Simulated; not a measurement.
Correlation energies from several functionals, in hartree. Species: K+ [Ar]; C2+ [He] 2s2; Fr4+ [Hg] 6p3; Xe [Xe]; Rn [Rn]. Calculated with a radial shooting solver on a logarithmic mesh with Libxc functionals: non-relativistic Kohn-Sham, exchange-only PBE, spin-polarised, spherical densities, point nucleus. Every spin shell is full or empty, so the densities are truly spherical. Functionals are evaluated on that one density, not self-consistently.

functional,K+,C2+,Fr4+,Xe,Rn
PW92,-1.4699,-0.27378,-8.8823,-5.1759,-8.9884
PZ,-1.4674,-0.27352,-8.8894,-5.1765,-8.9988
Chachiyo,-1.4439,-0.26794,-8.7886,-5.1086,-8.8918
PBEsol,-0.83849,-0.11769,-5.8427,-3.2926,-5.9489
LYP,-0.77171,-0.11471,-4.5707,-2.7444,-4.6668
P86,-0.82144,-0.10742,-5.8704,-3.3055,-5.9793
PW91,-0.79079,-0.10830,-5.6088,-3.1443,-5.7026
AM05,-1.3368,-0.24006,-8.3863,-4.8262,-8.4779
revTPSS,-0.74374,-0.10233,-5.2586,-2.9513,-5.3633
SCAN,-0.70890,-0.096135,-5.2505,-2.9046,-5.3434
Tao-Mo,-0.66856,-0.074140,-5.1105,-2.8153,-5.2005

Time and hardware: 5 timed runs behind this needed 0.07 to 0.28 s of wall time each (median 0.19 s), on one thread (processor not recorded).
